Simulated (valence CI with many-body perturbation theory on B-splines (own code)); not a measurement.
Values are calculated unless marked as measured or tabulated.
# Sensitivity of CI+MBPT for No63+

Level of theory: relativistic CI+MBPT: three valence electrons over a frozen Dirac-Fock core [Kr], a basis of 6 s, 6 p, 5 d, 5 f, 1 g functions for each j, with the one-electron correlation potential Σ1, the two-electron term Σ2, the three-electron term Σ3, Breit, model QED; selected CI, second order for the rest, scaled by the run's own slope (own B-spline code, finite nucleus).

No measured spectrum was set against this ion. As an estimate, large intervals hold to a few tenths of a per cent, small ones and those within an open d or f shell to about a per cent. The list stops below the first excitations out of the core. Only levels of the ground parity were solved; by the run's estimate the other parity begins above the list, which can be wrong where configurations are misplaced.

The reference run has the lowest level (4d3/2^3) J=3/2 and an ionisation energy of 4321.62 eV. Its largest variational space holds 2358 state functions.

Levels are named by their leading jj configuration (3d3/2^4 stands for four electrons in 3d with j = 3/2), which in mixed levels can hold well under half, so a name can repeat and another be missing. Letters in brackets count levels of one name in rising energy.

Changed runs:
A. hole-hole ladder in Σ2 on → off; selection threshold (hartree) 2e-08 → 2e-07
B. box radius (bohr) 2.3333 → 3.59
C. size limit of the variational space 10000 → 3000; second order for the rest on → off
D. start configuration 4d3 → 5d3 (bad on purpose)

Excitation energies of the reference run in cm⁻¹, and shifts in cm⁻¹:

| Level | Reference | A | B | C |
| --- | --- | --- | --- | --- |
| (4d3/2^2 4d5/2) J=5/2 [a] | 762832 | -2499 | 0 | 0 |
| (4d3/2^2 4d5/2) J=3/2 | 789276 | -1559 | -0.1 | +0.2 |
| (4d3/2^2 4d5/2) J=9/2 | 814328 | -3868 | -0.2 | +0.3 |
| (4d3/2^2 4d5/2) J=7/2 | 817373 | -2573 | -0.1 | +0.4 |
| (4d3/2^2 4d5/2) J=1/2 | 817651 | -419 | -0.2 | 0 |
| (4d3/2^2 4d5/2) J=5/2 [b] | 938625 | +2167 | -0.2 | +0.6 |
| (4d3/2 4d5/2^2) J=7/2 [a] | 1568520 | -3201 | 0 | +0.1 |
| (4d3/2 4d5/2^2) J=9/2 | 1596200 | -3894 | -0.1 | +0.3 |
| (4d3/2 4d5/2^2) J=3/2 | 1616710 | +17 | -0.1 | 0 |
| (4d3/2 4d5/2^2) J=1/2 | 1632440 | +310 | -0.2 | +0.1 |
| (4d3/2 4d5/2^2) J=5/2 [a] | 1632640 | -1216 | -0.2 | +0.2 |
| (4d3/2 4d5/2^2) J=11/2 | 1642710 | -4736 | -0.3 | +0.4 |
| Ionisation energy (eV) | 4321.62 | -0.52 | -0.00083 | -3e-05 |

Run D: It gave no result: the start configuration must fill the lowest shells above the core. The program said: "5d is not the lowest shell of its kind above the core".

Run times: 4 of the runs behind this took 50 to 55 s of wall time each, on one thread of Arm Neoverse N1. The hosts were shared, so the times are rough.
